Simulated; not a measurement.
Exchange energies: the exact (Fock) value of the Kohn-Sham orbitals and density-functional approximations, as 100 (|E| - |E exact|)/|E exact|, negative where the magnitude is too small. Species: Tl3+ [Xe] 4f14 5d10; Fr [Rn] 7s1; Sr+ [Kr] 5s1. All-electron calculation, non-relativistic Kohn-Sham, r2SCAN, spin-polarised, spherical densities, point nucleus; meta-GGA in the generalised Kohn-Sham scheme. Program: a radial shooting solver on a logarithmic mesh with Libxc functionals. Every spin shell is full or empty, so the densities are truly spherical. Functionals are evaluated on that one density, not self-consistently.

| functional | Tl3+ | Fr | Sr+ |
|---|---|---|---|
| exact (hartree) | -351.588 | -394.372 | -101.810 |
| LDA | -3.81 | -3.72 | -5.45 |
| PW91 | +0.02 | -0.01 | -0.01 |
| PW86 | -0.42 | -0.46 | -0.02 |
| OPTX | +1.89 | +1.93 | +0.90 |
| WC | -0.65 | -0.65 | -0.97 |
| AM05 | -3.61 | -3.54 | -5.03 |
| SOGGA | -1.82 | -1.80 | -2.53 |
| EV93 | -0.53 | -0.59 | -0.09 |
| APBE | +0.21 | +0.18 | +0.38 |
| TPSS | -0.45 | -0.49 | -0.16 |
| SCAN | +0.04 | +0.01 | +0.23 |
| MS2 | -0.69 | -0.71 | -0.47 |
| Tao-Mo | -0.85 | -0.88 | -0.71 |
| TASK | -1.81 | -1.80 | -2.42 |
| MVS | +0.08 | +0.04 | +0.04 |

Cost: 3 timed runs behind this took 0.2 to 0.3 s of wall time each, on one thread (processor not recorded).
